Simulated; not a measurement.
Results of a calculation; reference values are marked as such.
The radon ion Rn39+, 47 electrons, occupied as [Kr] 4d10 4f1.

Level of theory: scalar-relativistic Kohn-Sham, SCAN, spin-polarised, spherical densities, finite nucleus; open shells are filled with parallel spins first (spin-orbit coupling, left out, can overturn this in heavy ions); meta-GGA in the generalised Kohn-Sham scheme; Fermi nuclear charge, rms radius 5.6915 fm (a radial shooting solver on a logarithmic mesh with Libxc functionals).

Energy parts (hartree):
part                       energy
total                 -22660.5964
kinetic                26096.3146
electron-nucleus      -53934.9836
Hartree                 5532.4356
exchange-correlation    -354.3629

Orbitals (lengths in bohr, moments of r in powers of bohr; <r^-3> diverges for s and p1/2):
| orbital | occ. | eigenvalue (hartree) | <r^-3> |
|---|---|---|---|
| 1s up | 1 | -3685.543 | - |
| 1s down | 1 | -3685.543 | - |
| 2s up | 1 | -721.3055 | - |
| 2s down | 1 | -721.3012 | - |
| 2p up | 3 | -620.7351 | 35850 |
| 2p down | 3 | -620.7315 | 35850 |
| 3s up | 1 | -222.1827 | - |
| 3s down | 1 | -222.1079 | - |
| 3p up | 3 | -193.5082 | 8600 |
| 3p down | 3 | -193.4277 | 8607 |
| 3d up | 5 | -166.2175 | 1006 |
| 3d down | 5 | -166.1530 | 1007 |
| 4s up | 1 | -92.89421 | - |
| 4s down | 1 | -92.78752 | - |
| 4p up | 3 | -82.71228 | 2582 |
| 4p down | 3 | -82.61268 | 2577 |
| 4d up | 5 | -71.97011 | 291.8 |
| 4d down | 5 | -71.86594 | 291.1 |
| 4f up | 1 | -61.39044 | 70.69 |

The highest occupied level is 4f up at -1670.5 eV. Spin moment in Bohr magnetons: 1. The spin density at the nucleus is -16.20 e/bohr^3 (1s -0.01, 2s -4.93, 3s -45.33, 4s 34.08). The electron density at the nucleus is 4.09e+06 e/bohr^3 (large components only).

Empty levels of this run are not shown, since the potential may be unsettled where no density lies.

The run behind this took 0.19 s (wall time) on one thread (processor not recorded).
